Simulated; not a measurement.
Results of a calculation; reference values are marked as such.
Species: Th32+. Configuration: [Kr] 4d10 4f12 (the NIST ground configuration).

Level of theory: Dirac Kohn-Sham, relativistic LDA (MacDonald-Vosko exchange, VWN5 correlation), spin-unpolarised, spherical densities, finite nucleus; open shells fill j = l - 1/2 first; Fermi nuclear charge, rms radius 5.7848 fm (a radial shooting solver on a logarithmic mesh with Libxc functionals).

Energy parts (Ry):
part                        energy
total                  -51900.8756
kinetic                 62610.3041
electron-nucleus      -128826.6069
Hartree                 15004.0251
exchange-correlation     -688.5980

Orbitals (lengths in bohr, moments of r in powers of bohr; r(max) is where P^2 peaks):
1s1/2: occ. 2; eigenvalue (Ry) -8072.757; <r^4> 2.246e-07; r(max) 0.008504
2s1/2: occ. 2; eigenvalue (Ry) -1556.651; <r^4> 0.00003072; r(max) 0.05045
2p1/2: occ. 2; eigenvalue (Ry) -1504.896; <r^4> 0.00001764; r(max) 0.03619
2p3/2: occ. 4; eigenvalue (Ry) -1256.230; <r^4> 0.00003198; r(max) 0.04482
3s1/2: occ. 2; eigenvalue (Ry) -443.6028; <r^4> 0.001084; r(max) 0.1420
3p1/2: occ. 2; eigenvalue (Ry) -419.7473; <r^4> 0.0009194; r(max) 0.1315
3p3/2: occ. 4; eigenvalue (Ry) -362.4684; <r^4> 0.001416; r(max) 0.1486
3d3/2: occ. 4; eigenvalue (Ry) -323.8902; <r^4> 0.0008958; r(max) 0.1143
3d5/2: occ. 6; eigenvalue (Ry) -312.0233; <r^4> 0.001015; r(max) 0.1189
4s1/2: occ. 2; eigenvalue (Ry) -161.7997; <r^4> 0.02085; r(max) 0.3140
4p1/2: occ. 2; eigenvalue (Ry) -151.0080; <r^4> 0.02100; r(max) 0.3095
4p3/2: occ. 4; eigenvalue (Ry) -135.5355; <r^4> 0.03039; r(max) 0.3418
4d3/2: occ. 4; eigenvalue (Ry) -118.0804; <r^4> 0.03056; r(max) 0.3282
4d5/2: occ. 6; eigenvalue (Ry) -115.1088; <r^4> 0.03373; r(max) 0.3374
4f5/2: occ. 6; eigenvalue (Ry) -92.27521; <r^4> 0.03077; r(max) 0.2837
4f7/2: occ. 6; eigenvalue (Ry) -91.46624; <r^4> 0.03212; r(max) 0.2876

The highest occupied level is 4f7/2 at -1244.5 eV. Summed over all electrons, <r^2> = 4.667 bohr^2, which gives a Langevin (diamagnetic) susceptibility term of -3.7 x 10^-6 cm^3/mol. The electron density at the nucleus is 5.115e+06 e/bohr^3. For comparison, the ionisation energy in NIST's Atomic Spectra Database is 1240 eV (theoretical). In exact Kohn-Sham theory the highest level is minus the ionisation energy, but local and semilocal functionals leave it too shallow, through self-interaction and a potential that decays too fast; potentials with the right tail come closer. The density falls to 0.001 e/bohr^3 at r = 1.12 bohr.

Beside tabulated values, note that spin-unpolarised runs miss the spin-polarisation part of the exchange energy of open shells.

Time and hardware: the calculation behind this took 0.12 s on one thread (processor not recorded).
